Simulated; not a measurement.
The numbers below are computed, except where a source is named.
Task: The mean radii <r> (bohr) of the occupied orbitals of an atom or ion are listed with their occupations. Level of theory: scalar-relativistic Kohn-Sham, LDA (Slater exchange, VWN5 correlation), spin-polarised, spherical densities, finite nucleus; Fermi nuclear charge, rms radius of each element as measured or else 0.836 A^(1/3) + 0.57 fm (a radial shooting solver on a logarithmic mesh with Libxc functionals).

| orbital | occ. | <r> |
|---|---|---|
| 1s up | 1 | 0.01481 |
| 1s down | 1 | 0.01481 |
| 2s up | 1 | 0.06226 |
| 2s down | 1 | 0.06226 |
| 2p up | 3 | 0.05720 |
| 2p down | 3 | 0.05720 |
| 3s up | 1 | 0.1606 |
| 3s down | 1 | 0.1606 |
| 3p up | 3 | 0.1636 |
| 3p down | 3 | 0.1636 |
| 3d up | 5 | 0.1484 |
| 3d down | 5 | 0.1484 |
| 4s up | 1 | 0.3504 |
| 4s down | 1 | 0.3504 |
| 4p up | 3 | 0.3753 |
| 4p down | 3 | 0.3752 |
| 4d up | 5 | 0.3914 |
| 4d down | 5 | 0.3914 |
| 4f up | 7 | 0.3967 |
| 4f down | 7 | 0.3966 |
| 5s up | 1 | 0.7473 |
| 5s down | 1 | 0.7470 |
| 5p up | 3 | 0.8419 |
| 5p down | 3 | 0.8410 |
| 5d up | 5 | 1.007 |
| 5d down | 5 | 1.004 |
| 6s up | 1 | 1.567 |

Name the element and its charge. Open shells, if any, are filled with parallel spins first.

Result: Z = 87, francium, charge +8: Fr8+ in [Xe] 4f14 5d10 6s1. The 1s radius gives Z: for a bare nucleus <r> = (2 gamma + 1)/(2Z) with gamma = sqrt(1 - (Z/c)^2), 0.01463 bohr for Z = 87, and screening makes it slightly larger (0.01481 here). The occupations add up to 79, and the charge is Z minus that.

Time and hardware: the run behind this needed 0.29 s on one thread (processor not recorded).
